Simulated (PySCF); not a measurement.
C4H6F2O2.
Bonds: O1–C2 (double), C2–O3, C2–C4, C4–C5, C5–C6, C6–F7, C6–F8. Hydrogens: H9 on O3; H10, H11 on C4; H12, H13 on C5; H14 on C6.

A PySCF run (density fitting, gas phase, GFN2-xTB geometry) gave HOMO -8.33 eV, LUMO -0.61 eV, dipole 3.15 D and E = -505.857 Eh.

**Question.** Which of these levels was it?
A. mPW1PW91/pcSseg-1
B. B3LYP/def2-SVPD
C. KT3/def2-SVPD
D. PBE0/def2-SVPD
E. PBE0/pcSseg-1

**Answer.** B. It is B3LYP/def2-SVPD. All candidates on this geometry:

| level and settings | kind | basis functions | SCF cycles | E (Eh) | HOMO (eV) | LUMO (eV) | dipole (D) |
| --- | --- | --- | --- | --- | --- | --- | --- |
| KT3/def2-SVPD, damping 0.1 at the start, DIIS from the seventh cycle | GGA | 220 | 24 | -512.6529 | -7.05 | -1.37 | 3.01 |
| B3LYP/def2-SVPD, fitting basis def2-universal-jkfit | global hybrid | 220 | 11 | -505.8574 | -8.33 | -0.61 | 3.15 |
| PBE0/def2-SVPD | global hybrid | 220 | 14 | -505.3290 | -8.57 | -0.30 | 3.15 |
| PBE0/pcSseg-1 | global hybrid | 166 | 14 | -505.6257 | -8.46 | -0.06 | 3.06 |
| mPW1PW91/pcSseg-1 | global hybrid | 166 | 14 | -506.0322 | -8.52 | -0.10 | 3.07 |

The nearest other candidate, by the summed differences of HOMO and LUMO, is PBE0/def2-SVPD: its HOMO differs by -0.24 eV and its LUMO by +0.31 eV. Cycle counts include a coarse-grid stage where the run had one. KT3 was designed for NMR shieldings or shifts; total energies of different functionals aren't comparable.

Conformer computed: `[O:1]=[C:2]([OH:3])[CH2:4][CH2:5][CH:6]([F:7])[F:8]`: O1–C2–C4–C5 3°, C2–C4–C5–C6 -68°, C4–C5–C6–F7 -59°, H–O3–C2–O1 0°.

Cost: 5 timed runs behind this (inputs of 14 atoms) took 19 to 86 s of wall time each (median 42 s), on one thread of Arm Neoverse V2. For example: mPW1PW91/pcSseg-1 NMR shielding, 19 s; PBE0/pcSseg-1 NMR shielding, 20 s; TDDFT PBE0/def2-SVPD, 42 s; TDDFT KT3/def2-SVPD, 86 s. The times give a sense of scale, and aren't a controlled comparison. The hosts were shared with other jobs.
